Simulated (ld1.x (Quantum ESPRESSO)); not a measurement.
Before and after: TM potential for Cm (Z = 96)

ld1.x (Quantum ESPRESSO) 7.5 input, shortened:

```
&input
   title='Cm', zed=96., rel=1, dft='PBESOL', iswitch=3,
   config='[Rn] 5f7 6d1 7s1.5 7p0.5'
 /
 &inputp
   pseudotype=2, tm=.true., lloc=3,
   nlcc=.false.
 /
4
7S  1  0   1.50   0.00  3.20  3.20  0.0
7P  2  1   0.50   0.00  4.10  4.10  0.0
6D  3  2   1.00   0.00  3.55  3.55  0.0
5F  4  3   7.00   0.00  1.60  1.60  0.0
 &test
   configts(1)='5f7 6d1 7s1.5 7p0.5'
 /
```

Change: wave 7p (bound): rc 4.10 bohr becomes 7p (bound): rc 6.20 bohr.

Cutoffs: the cutoffs (Ry, on a coarse ladder) from which the occupation-weighted sum of valence levels, in a spherical-Bessel basis at the reference potential, stays within 10 and 1 mRy of its value at 400 Ry; they do not see the model core or the augmentation charge, which bear on the density cutoff. Errors are all-electron minus pseudo energies relative to the spin-unpolarised reference configuration.

**Question.** Predict the effect on cutoff, ghosts and configuration errors.

**Answer.** The potential gets neither clearly harder nor softer (120 Ry and 140 Ry → 120 Ry and 140 Ry); both files keep a bound ghost (d, p, s); the number of tests that count goes from 6 to 7; of the 6 tests that both files solve, the error grows in 3 and shrinks in 3 by more than 15 % and 0.3 meV (median size 3.3 → 6.5 meV).

```csv
quantity,base,changed
"cutoff, loose",120 Ry,120 Ry
"cutoff, tight",140 Ry,140 Ry
bound ghosts,"s, p, d","s, p, d"
"tests counted (converged, no solver errors)",6 of 7,7 of 7
"error for 5f7 6d1 7s2 7p0, meV [ΔE -1.77 eV]",+1.3,+3.6
"error for 5f7 6d1 7s1 7p0, meV [ΔE 5.41 eV]",-4.3,-9.4
"error for 5f7 6d1 7s0 7p0, meV [ΔE 18.22 eV]",+66,+51
"error for 5f7 6d1.5 7s1.5 7p0, meV [ΔE -0.49 eV]",-0.6,+2.6
"error for 5f7 6d0 7s2 7p0, meV [ΔE 3.47 eV]",+19,+11
"error for 5f7 6d2 7s0 7p0, meV [ΔE 7.55 eV]",+2.3,0.0
```

Base: Tests not counted: 5f8 6d0 7s2 7p0 (solver errors, printed error -670 eV). ld1.x printed “convergence not achieved” for 4 of the counted tests; their residual had stalled under 1e-8, short of the target of 1e-14. Changed file: ld1.x printed “convergence not achieved” for 5 of the counted tests; their residual had stalled under 1e-8, short of the target of 1e-14. A true bound ghost makes a file unfit for plane-wave use even where its test errors are small: the radial tests pick states by their node count and pass the ghost by. Where a test does run into it, the solver fails or the error is huge.

Timing: of two timed runs behind this, the shorter needed 3.8 s of wall time and the longer 3.9 s, on one thread (processor not recorded).
